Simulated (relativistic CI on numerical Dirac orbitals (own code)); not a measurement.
# One change at a time: Db³⁰⁺

Base calculation: Dirac-Coulomb-Breit CI, separate exchange-only KLI orbitals for each configuration, a model potential for QED, unscaled Slater integrals.

Configurations in the expansion (outside the closed core [Kr] 4d10 4f14): 5s2 5p6 5d7, 5s2 5p6 5d6 5f, 5s2 5p5 5d8, 5s2 5p4 5d9, 5s2 5p6 5d6 6s, 5s2 5p6 5d6 5g, 5s 5p6 5d8, 5s2 5p6 5d6 6p, 5s2 5p6 5d5 5f 6s, 5s2 5p6 5d5 6s2, 5p6 5d9, 5s2 5p6 5d6 6d, 5s2 5p6 5d5 6p2, 5s 5p5 5d9, 5s2 5p6 5d6 7s, 5s 5p6 5d7 6s. Levels of other configurations are missing.

Variants: (1) Breit term removed; (2) non-relativistic limit. Shifts of the energy above 5s2 5p6 5d7 4F_9/2, in cm⁻¹, for the lowest level and the first level of each name with at least 55 % of one term (blank where a level changes its place among those of its configuration and J or its character, or is not in the variant):

```csv
Level,Base,Δ(1),Δ(2)
5s2 5p6 5d7 4F_9/2,0,0,0
5s2 5p6 5d7 4F_7/2,191549,+2980,-191549
5s2 5p6 5d7 4P_5/2,217162,+2939,-188945
5s2 5p6 5d7 2H_11/2,231460,+3382,-183411
5s2 5p6 5d7 2F_7/2,243491,+3161,
5s2 5p6 5d7 2F_5/2,250375,+2976,
5s2 5p6 5d7 2D_3/2,291409,+2905,
5s2 5p6 5d7 4F_5/2,400783,+5984,
5s2 5p6 5d7 2H_9/2,425670,+6360,-377621
5s2 5p5 5d8 4G°_11/2,1339969,+5570,-264047
```

At this charge energies of transitions that change n are usually good to better than 1 %, and those within a shell (Δn = 0) to a few per cent. Terms inside the open d or f shell come out 10 to 20 % too wide with unscaled integrals.

Ionisation energy from the two ground configurations alone: base 947.834 eV; Breit term removed 948.279 eV. The NIST ASD value (theoretical) is 948 eV.

LS names give the leading component of a level, which can be under half, so a name can repeat, a term be missing and a line seem to break the LS rules.

Timing: 3 timed runs behind this took 1.7 to 2.3 s of wall time each, on one thread (processor not recorded).
